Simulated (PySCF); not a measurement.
Isomers of C5H7FNP.

All values: PBE0/pcSseg-1 (PySCF) at GFN2-xTB geometries, gas phase, one conformer each.

Problem. Rank by LUMO energy, highest first.
A. `Cc1cn(C)c(F)p1`
B. `C#C/P=C(\F)N(C)C`
C. `[CH3:1][CH2:2][n:3]1[cH:4][p:5][cH:6][c:7]1[F:8]` with C1–C2–N3–C4 -88°

Solution. A (-0.01 eV), C (-0.31 eV), B (-0.83 eV).

Problem. Rank by the highest Hirshfeld charge on any atom, highest value first.
A. `[CH3:1][CH2:2][n:3]1[cH:4][p:5][cH:6][c:7]1[F:8]` with C1–C2–N3–C4 -88°
B. `C#C/P=C(\F)N(C)C`
C. `[CH3:1][CH2:2][n:3]1[cH:4][p:5][c:6]([F:7])[cH:8]1` with C1–C2–N3–C4 -88°

Solution. A (+0.112 e), B (+0.092 e), C (+0.059 e).

Problem. Rank by the highest IAO charge on any atom, lowest value first.
A. `[CH3:1][CH2:2][n:3]1[cH:4][p:5][cH:6][c:7]1[F:8]` with C1–C2–N3–C4 -88°
B. `CN(C)/C(F)=P/C#C`
C. `[CH3:1][CH2:2][n:3]1[cH:4][p:5][c:6]([F:7])[cH:8]1` with C1–C2–N3–C4 -88°

Solution. B (+0.199 e), C (+0.240 e), A (+0.340 e).

All values together:

| SMILES | μ (D) | HOMO (eV) | LUMO (eV) | lowest IAO charge (e) | highest IAO charge (e) | lowest Hirshfeld charge (e) | highest Hirshfeld charge (e) |
| --- | --- | --- | --- | --- | --- | --- | --- |
| C#C/P=C(\F)N(C)C | 4.30 | -5.73 | -0.83 | -0.315 (C) | +0.199 (H) | -0.141 (C) | +0.092 (C) |
| CCn1cpcc1F | 3.35 | -6.34 | -0.31 | -0.476 (C) | +0.340 (C) | -0.172 (C) | +0.112 (C) |
| CCn1cpc(F)c1 | 4.96 | -6.57 | -0.34 | -0.425 (C) | +0.240 (P) | -0.117 (C) | +0.059 (H) |
| Cc1cn(C)c(F)p1 | 3.83 | -6.19 | -0.01 | -0.418 (C) | +0.197 (P) | -0.121 (C) | +0.060 (H) |

Conformers: `[CH3:1][CH2:2][n:3]1[cH:4][p:5][cH:6][c:7]1[F:8]` with C1–C2–N3–C4 -88°; `[CH3:1][CH2:2][n:3]1[cH:4][p:5][c:6]([F:7])[cH:8]1` with C1–C2–N3–C4 -88°.

Timing: 4 timed runs behind this (PBE0/pcSseg-1 NMR shielding; inputs of 15 atoms) needed 25 s to 1.7 min of wall time each, on one thread of Arm Neoverse V1 (where recorded). Some hosts were shared, so the times are rough.
